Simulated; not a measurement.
Input (CCSD(T)/6-31G*):

Input:
```yaml
crystal:
  periodic: [false, false, false]
  atoms:
    - {symbol: O, position_ang: [-0.90817087, -0.60113466, -0.89647136]}
    - {symbol: S, position_ang: [-0.08680052, -0.06701727, 0.18179398]}
    - {symbol: O, position_ang: [-0.11007442, 1.38924843, 0.21833580]}
    - {symbol: O, position_ang: [1.27161202, -0.59249344, 0.14748729]}
    - {symbol: H, position_ang: [-0.63812544, -0.49268628, 1.33648235]}
basis:
  gaussian:
    orbitals: 6-31G*
magnetization: {spin_polarized: true, initial_magnetization: 1}
correlation: {method: ccsd_t, electrons: outside_noble_gas}
```

Output:

```
Functional definition: HF
integrals: 0.06 GiB planned
579 factors; integrals over basis functions are off by at most 7.2e-4 eV
mean field: 0.21 GiB planned
mean field evaluation 1: about -16930.3565 eV, gradient 4.0e1 eV
mean field evaluation 2: about -16930.4306 eV, gradient 4.0e1 eV
mean field evaluation 4: about -16936.8159 eV, gradient 2.6e0 eV
mean field evaluation 8: about -16936.9128 eV, gradient 1.5e-1 eV
mean field evaluation 16: about -16937.5365 eV, gradient 2.8e0 eV
mean field evaluation 32: about -16939.0577 eV, gradient 3.6e-5 eV
mean field evaluation 64: about -16938.5386 eV, gradient 9.4e-2 eV
mean field evaluation 96: about -16938.9552 eV, gradient 1.3e-1 eV
mean field evaluation 128: about -16937.2972 eV, gradient 1.2e0 eV
mean field evaluation 160: about -16939.0576 eV, gradient 7.0e-2 eV
mean field evaluation 192: about -16939.0577 eV, gradient 2.0e-3 eV
mean field evaluation 224: about -16938.5368 eV, gradient 3.0e-1 eV
mean field evaluation 256: about -16937.7425 eV, gradient 2.2e-1 eV
mean field evaluation 288: about -16938.9564 eV, gradient 5.6e-3 eV
mean field evaluation 320: about -16937.1774 eV, gradient 7.4e-4 eV
mean field evaluation 352: about -16936.9130 eV, gradient 9.5e-2 eV
mean field evaluation 384: about -16938.8651 eV, gradient 1.1e0 eV
mean field evaluation 416: about -16938.5388 eV, gradient 3.6e-3 eV
mean field evaluation 448: about -16936.0147 eV, gradient 1.2e-2 eV
mean field evaluation 480: about -16933.1915 eV, gradient 2.5e1 eV
mean field evaluation 512: about -16938.3830 eV, gradient 1.9e0 eV
mean field evaluation 544: about -16937.7369 eV, gradient 2.9e-4 eV
mean field evaluation 576: about -16938.5388 eV, gradient 2.1e-2 eV
mean field evaluation 608: about -16937.7051 eV, gradient 6.3e-1 eV
mean field evaluation 640: about -16937.1768 eV, gradient 5.0e-2 eV
mean field evaluation 672: about -16938.5315 eV, gradient 3.9e-1 eV
mean field evaluation 704: about -16939.0577 eV, gradient 1.6e-3 eV
mean field evaluation 736: about -16934.4435 eV, gradient 2.4e1 eV
mean field evaluation 768: about -16938.9551 eV, gradient 1.2e-1 eV
mean field evaluation 800: about -16937.7369 eV, gradient 8.9e-3 eV
mean field evaluation 832: about -16938.3431 eV, gradient 4.9e0 eV
mean field evaluation 864: about -16936.0129 eV, gradient 7.6e-4 eV
mean field -16939.05773284 eV, -622.4988899761 hartree, gradient 2.1e-6 eV, S^2 0.785187; 18 other end points of the search recorded, 0 dependent functions left out
determinant -16939.05773284 eV, -622.4988899761 hartree, with singles and doubles -16957.41730841 eV, -623.1735919337 hartree
determinant -16938.95639765 eV, -622.4951659767 hartree, with singles and doubles -16957.47409919 eV, -623.1756789566 hartree
determinant -16938.89860246 eV, -622.4930420425 hartree, with singles and doubles -16957.55379542 eV, -623.1786077390 hartree
determinant -16938.53878881 eV, -622.4798191347 hartree, with singles and doubles -16956.18561355 eV, -623.1283279825 hartree
determinant -16937.73685478 eV, -622.4503486029 hartree, with singles and doubles -16956.19065441 eV, -623.1285132307 hartree
determinant -16937.17739684 eV, -622.4297889028 hartree, with singles and doubles -16955.88756223 eV, -623.1173747986 hartree
determinant -16936.91314235 eV, -622.4200777294 hartree, with singles and doubles -16955.80709848 eV, -623.1144178104 hartree
determinant -16936.01470128 eV, -622.3870606291 hartree, with singles and doubles -16954.95366149 eV, -623.0830545794 hartree
determinant -16936.01286253 eV, -622.3869930561 hartree, with singles and doubles -16954.95226205 eV, -623.0830031508 hartree
determinant -16939.05773284 eV, -622.4988899761 hartree, with singles and doubles -16957.51561771 eV, -623.1772047339 hartree
determinant -16938.95639765 eV, -622.4951659767 hartree, with singles and doubles -16957.53701837 eV, -623.1779911937 hartree
determinant -16938.89860246 eV, -622.4930420425 hartree, with singles and doubles -16957.55399653 eV, -623.1786151295 hartree
8 core orbitals not correlated
reference -16938.89860246 eV, -622.4930420425 hartree; 13, 12 occupied and 45, 46 virtual orbitals, 579 factors
second order -18.45770269 eV of doubles, -0.00000000 eV of singles
coupled cluster: 0.27 GiB planned
cycle   1  -18.65540017 eV  change   -6.1e-6 eV  update   2.1e-6
perturbative correction -0.66134041 eV, -0.0243038116 hartree
Total energy: -16958.21534303 eV, -623.2029191652 hartree
```

The molecule is the doublet radical HSO3 with H bound to S (C3v), at its B3LYP-D3(BJ)/def2-TZVP geometry. It need not be the lowest isomer of its formula. The coupled-cluster reference is not the lowest unrestricted Hartree–Fock solution (S^2 0.785) but a saddle point of the Hartree–Fock energy (S^2 0.849), which gave the lowest CCSD energy of the determinants tried.
